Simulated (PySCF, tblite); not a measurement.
Isomers of C7H12NOP, one GFN2-xTB conformer each. Single-point energies are computed at PBE0/pcSseg-1 (PySCF, gas phase, no added dispersion term), electronic only.

Question: Rank them by PBE0/pcSseg-1 energy, lowest first (kJ/mol).
A. `[CH3:1][CH2:2][P@@:3]([CH3:4])(=[O:5])[n:6]1[cH:7][cH:8][cH:9][cH:10]1` with C1–C2–P3–C4 -74°, C2–P3–N6–C7 56°
B. `[CH2:1]=[CH:2][P@@:3](=[O:4])([CH2:5][C:6]#[N:7])[CH2:8][CH2:9][CH3:10]` with C1–C2–P3–O4 2°, C2–P3–C5–C6 61°, C2–P3–C8–C9 180°, P3–C8–C9–C10 -172°
C. `[N:1]#[C:2][CH2:3][CH2:4][P:5]1[CH2:6][CH2:7][O:8][CH2:9][CH2:10]1` with C2–C3–C4–P5 69°, C3–C4–P5–C6 -88°, C4–P5–C6–C7 -155°, P5–C6–C7–O8 66°, C6–C7–O8–C9 -66°, C7–O8–C9–C10 66°
D. `[CH3:1][CH2:2][c:3]1[cH:4][p:5][c:6]([N:7]([CH3:8])[CH3:9])[o:10]1` with C1–C2–C3–C4 -4°
E. `[CH3:1][O:2][CH2:3][P:4]([CH3:5])[n:6]1[cH:7][cH:8][cH:9][cH:10]1` with C1–O2–C3–P4 -173°, O2–C3–P4–C5 -68°, C3–P4–N6–C7 55°

Answer: A (0.0), B (122.0), D (142.0), C (158.1), E (162.5).

As drawn, the lowest has a P=O bond, which the highest lacks. Neighbours about 10 kJ/mol apart or less (N#CCCP1CCOCC1 and COCP(C)n1cccc1) can change places with a better method, another conformer or zero-point energy. GFN2-xTB itself gives, in the same order: 0.0, 225.7, 184.3, 293.6, 201.4. Both levels put the same isomer lowest; measured from each level's own lowest isomer, the values differ by up to 135.5 kJ/mol (N#CCCP1CCOCC1: 293.6 against 158.1).

Q: Which frontier levels, dipoles and rotational constants go with these structures?

A: 
```json
{"SMILES": "CC[P@@](C)(=O)n1cccc1", "HOMO (eV, PBE0/pcSseg-1)": "-6.40", "LUMO (eV)": "0.53", "dipole (D)": "3.68", "A, B, C (MHz)": "2271, 768.5, 731.7"}
{"SMILES": "C=C[P@@](=O)(CC#N)CCC", "HOMO (eV, PBE0/pcSseg-1)": "-8.05", "LUMO (eV)": "-0.94", "dipole (D)": "0.96", "A, B, C (MHz)": "1246, 899.4, 654.2"}
{"SMILES": "CCc1cpc(N(C)C)o1", "HOMO (eV, PBE0/pcSseg-1)": "-5.17", "LUMO (eV)": "0.17", "dipole (D)": "2.55", "A, B, C (MHz)": "2342, 717.8, 558.3"}
{"SMILES": "N#CCCP1CCOCC1", "HOMO (eV, PBE0/pcSseg-1)": "-7.00", "LUMO (eV)": "0.26", "dipole (D)": "3.89", "A, B, C (MHz)": "2279, 711.6, 580.4"}
{"SMILES": "COCP(C)n1cccc1", "HOMO (eV, PBE0/pcSseg-1)": "-6.20", "LUMO (eV)": "0.60", "dipole (D)": "2.26", "A, B, C (MHz)": "2511, 609.9, 578.8"}
```

Q: What happens when harmonic zero-point energies from GFN2-xTB frequencies are added?

A: 
```
               SMILES  ZPE (kJ/mol)  electronic (kJ/mol)  with ZPE (kJ/mol)
CC[P@@](C)(=O)n1cccc1         465.0                  0.0                0.0
C=C[P@@](=O)(CC#N)CCC         458.7                122.0              115.6
     CCc1cpc(N(C)C)o1         470.4                142.0              147.4
        N#CCCP1CCOCC1         468.7                158.1              161.7
       COCP(C)n1cccc1         461.8                162.5              159.2
```

The zero-point energies span 11.7 kJ/mol. The lowest isomer stays, but the order above it changes.

Wall times with 22 atoms in the input, where recorded: PBE0/pcSseg-1 NMR shielding in PySCF (5 runs), 54 s to 3.2 min each. They ran on one thread of Arm Neoverse V1 or Arm Neoverse V2 (where recorded). The times give a sense of scale. Some hosts were shared with other jobs.
